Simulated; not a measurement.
The input (input.yaml):

```yaml
crystal:
  periodic: [false, false, false]
  atoms:
    - { symbol: C, position_ang: [-0.8534, 1.874, 0.7309] }
    - { symbol: C, position_ang: [-1.2657, 0.6563, 0.4686] }
    - { symbol: "N", position_ang: [-0.3479, -0.3881, 0.1733] }
    - { symbol: Al, position_ang: [-0.9441, -2.081, -0.3828] }
    - { symbol: C, position_ang: [1.1412, -0.2124, 0.2154] }
    - { symbol: "N", position_ang: [1.5851, 0.5442, -0.9476] }
    - { symbol: H, position_ang: [-1.6346, 2.6653, 0.9245] }
    - { symbol: H, position_ang: [0.1698, 2.2528, 0.7118] }
    - { symbol: H, position_ang: [-2.3171, 0.4459, 0.5135] }
    - { symbol: H, position_ang: [-1.1103, -0.10304, 0.82067] }
    - { symbol: H, position_ang: [-0.0305, -3.2803, -0.7326] }
    - { symbol: H, position_ang: [1.6783, -1.1804, 0.3001] }
    - { symbol: H, position_ang: [1.3716, 0.3778, 1.1372] }
    - { symbol: H, position_ang: [1.4025, -0.0673, -1.7656] }
    - { symbol: H, position_ang: [2.6175, 0.6496, -0.8605] }
basis:
  gaussian: { orbitals: STO-3G }
hamiltonian:
  xc: pbe
  dispersion: d4
relax:
  f_tol: 0.02
  max_steps: 50
```

Launched with:

```bash
$ dft run input.yaml --threads 1 --pin off --max-ram 2048MiB --backend cpu --events-out ev --progress --plain --runs-dir out
```

Hardware: 1 thread of Arm Neoverse V1 (shared host).

Task: Roughly how long does this run take, and how much memory?

Result: 3.3 min, with a peak of 0.13 GiB, for 50 ionic steps.
